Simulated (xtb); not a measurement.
xtb input:

```bash
xtb mol.xyz --gfn 1 --opt tight --chrg 0 --uhf 1
```
mol.xyz:
```
2

Sr    -0.00000000    -0.00000000    -0.80322820
Cl     0.00000000     0.00000000     1.79545126
```

Q: Which total energy does the run end on?

A: -4.84093 Eh (GFN1-xTB).
